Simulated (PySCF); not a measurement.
Choosing a molecule for a target property.

Each SMILES stands for a single optimised conformer of the isolated species (atoms past krypton carry core potentials, spin–orbit coupling is left out); the electronic structure was computed with PySCF and density fitting.

The conformers computed, where there is a choice (atom-mapped SMILES and torsion angles):
- `[CH3:1][N:2]([CH3:3])[c:4]1[cH:5][cH:6][cH:7][c:8]([F:9])[cH:10]1`: C1–N2–C4–C5 -2°
- `[SiH3:1]/[CH:2]=[CH:3]\[SiH2:4][O:5][SiH3:6]`: C2–C3–Si4–O5 180°

(1) Wanted: vertical ionisation energy above 12 eV (ΔSCF wB97X-D/def2-SVPD) and static isotropic polarisability below 80 au (wB97X-D/def2-SVPD), at PBE0-D3(BJ)/def2-SVP geometries. Which candidate meets both?
A. `[SiH3]/C=C\[SiH2]O[SiH3]`
B. `[N](=C=O)[SnH3]`
C. `CN(C)C1=CC=CC(F)=C1`
D. `[O]=[V]([F])([F])[F]`

(2) Wanted: HOMO–LUMO gap between 10 eV and 10.8 eV (wB97X-D/def2-SVPD) and HOMO energy above -10.4 eV (wB97X-D/def2-SVPD), at PBE0-D3(BJ)/def2-SVP geometries. Which candidate meets both?
A. `[SiH3]/C=C\[SiH2]O[SiH3]`
B. `[H][Si]([H])([H])O`
C. `[CH2]1[GeH2][CH2]C1`
D. `O=C=[N][SnH3]`
E. `CN(C)c1cccc(F)c1`
F. `[O]=[V]([F])([F])[F]`

(3) Wanted: dipole moment between 0.5 D and 2 D (wB97X-D/def2-SVPD) and electronic spatial extent ⟨r²⟩ about the centre of nuclear charge below 1800 bohr² (wB97X-D/def2-SVPD), at PBE0-D3(BJ)/def2-SVP geometries. Which candidate meets both?
A. `[H][Si]([H])([H])O`
B. `CN(C)c1cccc(F)c1`
C. `[O]=[V]([F])([F])[F]`
D. `[SiH3]/C=C\[SiH2]O[SiH3]`

Results:

(1) D. Computed values:
```
                 species  vertical ionisation energy  static isotropic polarisability
     CN(C)C1=CC=CC(F)=C1                     7.43 eV                         105.6 au
[SiH3]/C=C\[SiH2]O[SiH3]                     9.91 eV                         109.3 au
         [N](=C=O)[SnH3]                    10.51 eV                          60.5 au
    [O]=[V]([F])([F])[F]                    14.10 eV                          34.5 au
```

(2) A. Computed values:
| species | HOMO–LUMO gap | HOMO energy |
| --- | --- | --- |
| CN(C)c1cccc(F)c1 | 9.06 eV | -7.43 eV |
| [SiH3]/C=C\[SiH2]O[SiH3] | 10.44 eV | -9.79 eV |
| O=C=[N][SnH3] | 11.12 eV | -10.07 eV |
| [O]=[V]([F])([F])[F] | 11.24 eV | -13.61 eV |
| [CH2]1[GeH2][CH2]C1 | 11.62 eV | -9.64 eV |
| [H][Si]([H])([H])O | 12.30 eV | -10.70 eV |

(3) A. Computed values:
```csv
species,dipole moment,electronic spatial extent ⟨r²⟩ about the centre of nuclear charge
[O]=[V]([F])([F])[F],0.23 D,428 bohr²
[SiH3]/C=C\[SiH2]O[SiH3],0.85 D,1965 bohr²
[H][Si]([H])([H])O,1.33 D,142 bohr²
CN(C)c1cccc(F)c1,3.30 D,1610 bohr²
```

Cost: 6 timed runs behind this (TDDFT wB97X-D/def2-SVPD; inputs of 5 to 20 atoms) took 4 s to 4.6 min of wall time each (median 51 s), on one thread of Arm Neoverse V2 or Intel Xeon at 2.7 GHz (where recorded). Some hosts were shared with other jobs, which can slow a run.
